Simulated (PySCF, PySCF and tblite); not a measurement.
One step of a conformer study of C5H7NSSi, numbered as in [CH3:1][S:2][SiH2:3][CH2:4][C:5]#[C:6][C:7]#[N:8]: GIAO wB97X-D/pcSseg-1 NMR shielding, non-relativistic, gas phase in PySCF; conformer with 64°, -75°.

Torsions listed: C1–S2–Si3–C4, S2–Si3–C4–C5. Of a mirror pair one member is shown.

Input:

```
{"job": {"xc": "wB97X-D", "basis": "pcSseg-1", "kind": "nmr", "pop": false}, "charge": 0, "multiplicity": 1}
C      2.075864    -0.423500    -0.122104
S      1.736779    -0.857311     1.616157
Si    -0.064265     0.238039     1.993088
C     -1.508619    -0.403911     0.888449
C     -1.370609     0.021186    -0.468281
C     -1.209767     0.408073    -1.603403
C     -1.037329     0.825101    -2.885388
N     -0.880767     1.179221    -3.968510
H      2.100355     0.655596    -0.234490
H      3.046815    -0.843562    -0.361567
H      1.316047    -0.856434    -0.764545
H     -0.371226    -0.058559     3.381548
H      0.161116     1.649513     1.696377
H     -1.543330    -1.496215     0.921321
H     -2.455478    -0.029247     1.282237
```

Launched as:

```sh
OMP_NUM_THREADS=1 python ens_run.py task.json out
```

About how long does this step take on 1 thread of Intel Xeon Platinum 8259CL @ 2.50GHz, on a host shared with other jobs (rough)?

About 45 s, peak memory 0.9 GiB, launched as `OMP_NUM_THREADS=1 python ens_run.py task.json out`, with 185 basis functions.

Output (atoms count from 0 there):

```
coarse grid: 14080 points
cycle   1  E = -936.8248067551  dE =  1.143e+00  |g| = 5.440e-01  |ddm| = 3.944e+00
cycle   2  E = -936.7690810629  dE =  5.573e-02  |g| = 7.984e-01  |ddm| = 1.569e+00
cycle   3  E = -936.9105910204  dE = -1.415e-01  |g| = 7.842e-02  |ddm| = 7.960e-01
cycle   4  E = -936.9119678374  dE = -1.377e-03  |g| = 4.425e-02  |ddm| = 1.322e-01
cycle   5  E = -936.9123970881  dE = -4.293e-04  |g| = 1.278e-02  |ddm| = 5.433e-02
cycle   6  E = -936.9124306132  dE = -3.353e-05  |g| = 6.122e-03  |ddm| = 1.619e-02
cycle   7  E = -936.9124404557  dE = -9.842e-06  |g| = 8.578e-04  |ddm| = 6.625e-03
final grid: 128312 points
cycle   8  E = -936.9690610615  dE = -1.334e-04  |g| = 5.808e-03  |ddm| = 1.263e-01
cycle   9  E = -936.9690584135  dE =  2.648e-06  |g| = 6.812e-03  |ddm| = 1.382e-02
cycle  10  E = -936.9690676613  dE = -9.248e-06  |g| = 1.618e-03  |ddm| = 6.121e-03
cycle  11  E = -936.9690681705  dE = -5.093e-07  |g| = 3.783e-04  |ddm| = 1.542e-03
cycle  12  E = -936.9690682105  dE = -3.999e-08  |g| = 1.119e-04  |ddm| = 5.776e-04
cycle  13  E = -936.9690682137  dE = -3.193e-09  |g| = 4.612e-05  |ddm| = 1.929e-04
cycle  14  E = -936.9690682142  dE = -5.448e-10  |g| = 1.680e-05  |ddm| = 6.060e-05
converged SCF energy = -936.9690682142

GIAO shielding tensors (ppm)
atom      isotropic    diamagn.    paramagn.     s11        s22        s33       span
  0 C      171.812     252.504     -80.692    163.595    165.317    186.525     22.929
  1 S      680.809    1057.565    -376.756    595.609    645.476    801.343    205.733
  2 Si     370.033     878.527    -508.494    315.441    389.544    405.115     89.674
  3 C      179.615     258.133     -78.518    173.538    177.722    187.583     14.045
  4 C       96.691     262.792    -166.101    -10.210      2.003    298.280    308.491
  5 C      122.037     246.816    -124.779     50.086     57.630    258.393    208.307
  6 C       74.342     266.572    -192.230    -33.827    -33.216    290.070    323.897
  7 N      -32.301     342.685    -374.986   -215.303   -205.521    323.922    539.225
  8 H       29.722      32.455      -2.733     25.740     27.167     36.259     10.518
  9 H       29.643      29.765      -0.121     23.744     27.073     38.113     14.369
 10 H       29.159      33.831      -4.672     22.947     28.090     36.441     13.494
 11 H       27.213      27.872      -0.659     23.071     25.195     33.375     10.304
 12 H       26.854      29.072      -2.218     22.863     25.660     32.039      9.177
 13 H       29.884      29.866       0.017     26.149     27.683     35.819      9.670
 14 H       29.965      27.556       2.409     24.309     28.289     37.297     12.988
```
